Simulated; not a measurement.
Cost and result up the ladder for Cu(en)(ox) (C4H8CuN2O4) (19 atoms). The state is a doublet with charge 0. Geometry: r2SCAN-D4/def2-SVP.

```xyz
19

Cu   -0.117    0.102    0.633
N     0.048   -1.503   -0.658
C    -0.022   -0.997   -2.036
C     0.735    0.328   -2.115
N     0.233    1.225   -1.066
H     0.930   -1.983   -0.465
H    -0.694   -2.167   -0.429
H     0.373   -1.708   -2.783
H    -1.085   -0.828   -2.279
H     1.807    0.151   -1.921
H     0.655    0.754   -3.131
H    -0.637    1.690   -1.337
H     0.888    1.968   -0.815
O    -0.187    1.611    1.767
C    -0.435    1.272    3.013
O    -0.519    2.058    3.931
C    -0.620   -0.265    3.230
O    -0.866   -0.727    4.323
O    -0.486   -0.981    2.136
```

The program on 2 threads of AMD EPYC 7R13 on a shared host and a share (18 GiB) of an NVIDIA H100 80GB HBM3. Times are rough, and most runs start from the orbitals of an earlier one. CAM-B3LYP-D4/def2-TZVP serves as the yardstick here, not as an exact answer. Differences are given only for rows in sets of like size (and for xTB, whose basis is part of the method), since another set adds its own error. Binding counts from free atoms at the same level (Cu doublet, N quartet, C triplet, H doublet, O triplet; other spins of the atoms weren't run), without zero-point energy or a counterpoise term.

B3LYP takes the VWN-RPA correlation. Correlated methods freeze 19 core orbitals. The rows differ in basis, and correlated rows in double-zeta sets carry the largest basis error. In CCSD on the charge 0 doublet the largest single amplitude is 0.16, so its Hartree–Fock determinant may place the open shell otherwise than the density functionals do. Single mean-field runs in def2-TZVP are fitted with def2-universal-jkfit. No other spin state of charge 0 was run.

Correlated methods converge slowly with the basis, most of all in double-zeta sets.

```json
{"level": "B3LYP-D4/def2-TZVP", "functions": "403", "binding energy per atom (eV)": "4.24", "difference from CAM-B3LYP-D4/def2-TZVP (eV)": "-0.03"}
{"level": "CCSD(T)/def2-SVP", "functions": "211", "binding energy per atom (eV)": "4.03", "difference from CAM-B3LYP-D4/def2-TZVP (eV)": "–"}
{"level": "MP2/def2-TZVP", "functions": "403", "binding energy per atom (eV)": "4.15", "difference from CAM-B3LYP-D4/def2-TZVP (eV)": "-0.12"}
{"level": "PBE0-D4/def2-TZVP", "functions": "403", "binding energy per atom (eV)": "4.27", "difference from CAM-B3LYP-D4/def2-TZVP (eV)": "0.00"}
{"level": "r2SCAN-D4/def2-TZVP", "functions": "403", "binding energy per atom (eV)": "4.29", "difference from CAM-B3LYP-D4/def2-TZVP (eV)": "0.02"}
{"level": "PBE0-D4/def2-SVP", "functions": "211", "binding energy per atom (eV)": "4.36", "difference from CAM-B3LYP-D4/def2-TZVP (eV)": "–"}
{"level": "revPBE-D4/def2-TZVP (with forces)", "functions": "403", "binding energy per atom (eV)": "4.30", "difference from CAM-B3LYP-D4/def2-TZVP (eV)": "0.02"}
{"level": "CAM-B3LYP-D4/def2-TZVP", "functions": "403", "binding energy per atom (eV)": "4.27", "difference from CAM-B3LYP-D4/def2-TZVP (eV)": "0.00"}
{"level": "PBE-D4/def2-TZVP (with forces)", "functions": "403", "binding energy per atom (eV)": "4.44", "difference from CAM-B3LYP-D4/def2-TZVP (eV)": "0.17"}
{"level": "PBE-D4/def2-SVP", "functions": "211", "binding energy per atom (eV)": "4.55", "difference from CAM-B3LYP-D4/def2-TZVP (eV)": "–"}
```

Problem. Estimate how long each takes.

Solution. PBE0-D4/def2-TZVP 3 s; PBE-D4/def2-TZVP (with forces) 3.3 s; revPBE-D4/def2-TZVP (with forces) 3.3 s; r2SCAN-D4/def2-TZVP 3.5 s; B3LYP-D4/def2-TZVP 3.6 s; PBE-D4/def2-SVP 4.2 s; CAM-B3LYP-D4/def2-TZVP 4.7 s; PBE0-D4/def2-SVP 6 s; MP2/def2-TZVP 6.5 s; CCSD(T)/def2-SVP 29 s. On shared hardware such times vary by a factor of up to 3.
